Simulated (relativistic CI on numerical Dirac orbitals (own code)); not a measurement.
## Po LXXVIII: sensitivity of the levels to the model

Base calculation: Dirac-Coulomb-Breit CI, orbitals from a KLI potential per configuration, a model potential for QED, unscaled Slater integrals.

Configurations in the expansion (outside the closed core 1s2): 2s2 2p3, 2s 2p4, 2p5, 2s2 2p2 3s, 2p4 3s, 2s2 2p2 3p, 2p4 3p, 2p4 3d, 2s2 2p2 3d, 2s 2p3 3s, 2s 2p3 3p, 2s 2p3 3d, 2s2 2p2 4s, 2s2 2p2 4p, 2s2 2p2 4d, 2s2 2p2 4f, 2s2 2p 3s2, 2s2 2p 3s 3p, 2s2 2p 3s 3d, 2s2 2p2 5s, 2s 2p3 4s, 2s2 2p 3p2, 2s2 2p2 5p, 2s2 2p2 5d, 2s2 2p2 5f, 2s 2p3 4p, 2s2 2p2 5g, 2s 2p3 4d, 2s2 2p 3p 3d, 2s 2p3 4f, 2s 2p2 3s2, 2s2 2p 3d2, 2s 2p2 3s 3p, 2s 2p2 3s 3d, 2s 2p2 3p2, 2s 2p2 3p 3d. Levels of other configurations are missing.

Variants: (1) valence Slater integrals scaled by 0.9; (2) Breit term removed. Shifts of the energy above 2s2 2p3 2P°_3/2, in eV, for the lowest level and the first level of each name with at least 55 % of one term (blank where a level changes its place among those of its configuration and J or its character, or is not in the variant):

```
             Level     Base  Δ(1)   Δ(2)
   2s2 2p3 2P°_3/2      0.0   0.0    0.0
   2s2 2p3 4S°_3/2   2530.9  +4.4  +29.1
   2s2 2p3 2D°_5/2   2553.7  +0.6  +44.2
   2s2 2p3 2P°_1/2   2619.8  -3.9  +24.8
     2s 2p4 4P_5/2   2959.5  +6.4  +10.6
     2s 2p4 2S_1/2   3088.0  -4.8   -5.5
     2s 2p4 4P_3/2   5525.4  +8.2  +30.4
     2s 2p4 2D_5/2   5569.1  +2.2  +46.6
     2s 2p4 2P_1/2   5652.9  -4.3  +29.7
     2s 2p4 2D_3/2   5659.0  -5.9  +38.2
       2p5 2P°_3/2   6132.4  -0.6   +5.0
       2p5 2P°_1/2   8700.3  +0.4  +34.3
 2s2 2p2 3s 4P_3/2  13882.3  +3.7  +48.4
 2s2 2p2 3s 2P_1/2  13894.7  +2.4  +48.5
 2s2 2p2 3s 2D_5/2  13901.8  +0.4  +61.5
 2s2 2p2 3s 2D_3/2  13910.5  -0.2  +59.4
2s2 2p2 3p 2F°_7/2  14778.6  +1.2  +63.9
2s2 2p2 3p 2D°_5/2  14813.9  -2.0  +60.6
 2s2 2p2 3d 4D_1/2  14891.8  +3.6  +47.3
 2s2 2p2 3d 2G_7/2  14900.9  +0.9  +66.3
 2s2 2p2 3d 2G_9/2  15080.3  +1.3  +68.8
 2s2 2p2 3d 2F_7/2  15110.2  -1.6  +73.3
```

At this charge energies of transitions that change n are usually good to better than 1 %, and those within a shell (Δn = 0) to a few per cent.

Ionisation energy from one configuration of each of the two ions, the ground ones as tabulated or assumed: base 21855.5 eV; Breit term removed 21879.6 eV. The NIST ASD value (theoretical) is 21860 ± 120 eV.

LS names give the leading component of a level, which can be under half, so a name can repeat, a term be missing and a line seem to break the LS rules.

Time and hardware: 3 timed runs behind this took 2 to 3.8 s of wall time each, on one thread (processor not recorded).
